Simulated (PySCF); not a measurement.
A series of related molecules.

All values: PBE0/pcSseg-1 (PySCF) at GFN2-xTB geometries, gas phase, one conformer each.

Question: Rank by HOMO energy, lowest first.
A. `C=C(C)[Si@@H]1C[C@@H]1[SiH](O)O`
B. `FC(F)([Si@@H]1[C@@H](C1)[SiH](O)O)F`
C. `O[SiH](O)[C@@H]1C[SiH2]1`
D. `O=C[Si@@H]1C[C@@H]1[SiH](O)O`
E. `C[Si@@H]1C[C@H]1[SiH](O)O`

Answer: B (-7.39 eV), D (-7.14 eV), C (-6.90 eV), E (-6.66 eV), A (-6.53 eV).

Question: Rank by HOMO–LUMO gap, lowest first.
A. `O[SiH](O)[C@@H]1C[Si@@H]1C1CC1`
B. `C[Si@@H]1C[C@H]1[SiH](O)O`
C. `NC(=O)[Si@@H]1C[C@H]1[SiH](O)O`
D. `C=C(C)[Si@@H]1C[C@@H]1[SiH](O)O`
E. `O=C[Si@@H]1C[C@@H]1[SiH](O)O`

Answer: E (4.87 eV), D (6.18 eV), C (6.44 eV), A (7.12 eV), B (7.44 eV).

All values together:

```
                           SMILES                           change      formula  μ (D)  HOMO (eV)  LUMO (eV)  lowest IAO charge (e)  highest IAO charge (e)  lowest Hirshfeld charge (e)  highest Hirshfeld charge (e)
         O[SiH](O)[C@@H]1C[SiH2]1                           parent    C2H8O2Si2   1.38      -6.90       0.26             -0.802 (O)             +1.345 (Si)                   -0.320 (O)                   +0.448 (Si)
     O=C[Si@@H]1C[C@@H]1[SiH](O)O          H on Si replaced by CHO    C3H8O3Si2   2.74      -7.14      -2.27             -0.809 (O)             +1.327 (Si)                   -0.323 (O)                   +0.443 (Si)
   O[SiH](O)[C@@H]1C[Si@@H]1C1CC1          H on Si replaced by cPr   C5H12O2Si2   0.61      -6.46       0.67             -0.805 (O)             +1.333 (Si)                   -0.317 (O)                   +0.450 (Si)
  C=C(C)[Si@@H]1C[C@@H]1[SiH](O)O  H on Si replaced by isopropenyl   C5H12O2Si2   1.19      -6.53      -0.35             -0.803 (O)             +1.347 (Si)                   -0.319 (O)                   +0.451 (Si)
   NC(=O)[Si@@H]1C[C@H]1[SiH](O)O        H on Si replaced by CONH2   C3H9NO3Si2   4.30      -7.03      -0.60             -0.800 (O)             +1.346 (Si)                   -0.319 (O)                   +0.449 (Si)
        C[Si@@H]1C[C@H]1[SiH](O)O          H on Si replaced by CH3   C3H10O2Si2   1.46      -6.66       0.77             -0.803 (O)             +1.344 (Si)                   -0.322 (O)                   +0.445 (Si)
O[SiH](O)[C@@H]1C[Si@@H]1C(F)(F)F          H on Si replaced by CF3  C3H7F3O2Si2   3.32      -7.39      -0.19             -0.798 (O)             +1.345 (Si)                   -0.314 (O)                   +0.455 (Si)
```

Conformers: `[OH:1][SiH:2]([OH:3])[C@@H:4]1[CH2:5][SiH2:6]1` with H–O1–Si2–O3 29°, O1–Si2–O3–H 170°, O1–Si2–C4–C5 169°; `[O:1]=[CH:2][Si@@H:3]1[CH2:4][C@@H:5]1[SiH:6]([OH:7])[OH:8]` with O1–C2–Si3–C4 36°, C4–C5–Si6–O7 -163°, C5–Si6–O7–H 170°, C5–Si6–O8–H -38°; `[OH:1][SiH:2]([OH:3])[C@@H:4]1[CH2:5][Si@@H:6]1[CH:7]1[CH2:8][CH2:9]1` with H–O1–Si2–O3 -37°, O1–Si2–O3–H -170°, O1–Si2–C4–C5 94°, C5–Si6–C7–C8 110°; `[CH2:1]=[C:2]([CH3:3])[Si@@H:4]1[CH2:5][C@@H:6]1[SiH:7]([OH:8])[OH:9]` with C1–C2–Si4–C5 -174°, C5–C6–Si7–O8 -174°, C6–Si7–O8–H -54°, C6–Si7–O9–H -137°; `[NH2:1][C:2](=[O:3])[Si@@H:4]1[CH2:5][C@H:6]1[SiH:7]([OH:8])[OH:9]` with H–N1–C2–O3 -1° and -179°, N1–C2–Si4–C5 31°, C5–C6–Si7–O8 167°, C6–Si7–O8–H 156°, C6–Si7–O9–H 57°; `[CH3:1][Si@@H:2]1[CH2:3][C@H:4]1[SiH:5]([OH:6])[OH:7]` with C3–C4–Si5–O6 -73°, C4–Si5–O6–H 52°, C4–Si5–O7–H 151°; `[OH:1][SiH:2]([OH:3])[C@@H:4]1[CH2:5][Si@@H:6]1[C:7]([F:8])([F:9])[F:10]` with H–O1–Si2–O3 -42°, O1–Si2–O3–H 176°, O1–Si2–C4–C5 20°.

Give the shifts from the parent, `O[SiH](O)[C@@H]1C[SiH2]1`.

| SMILES | change in μ (D) | change in HOMO (eV) | change in LUMO (eV) |
| --- | --- | --- | --- |
| O=C[Si@@H]1C[C@@H]1[SiH](O)O | +1.36 | -0.24 | -2.53 |
| O[SiH](O)[C@@H]1C[Si@@H]1C1CC1 | -0.77 | +0.44 | +0.41 |
| C=C(C)[Si@@H]1C[C@@H]1[SiH](O)O | -0.19 | +0.37 | -0.61 |
| NC(=O)[Si@@H]1C[C@H]1[SiH](O)O | +2.92 | -0.13 | -0.86 |
| C[Si@@H]1C[C@H]1[SiH](O)O | +0.08 | +0.24 | +0.51 |
| O[SiH](O)[C@@H]1C[Si@@H]1C(F)(F)F | +1.94 | -0.49 | -0.45 |

Cost: 7 timed runs behind this (PBE0/pcSseg-1 NMR shielding; inputs of 14 to 21 atoms) took 16 to 94 s of wall time each (median 77 s), on one thread of Arm Neoverse N1 or Arm Neoverse V2. The hosts were shared, so the times are rough.
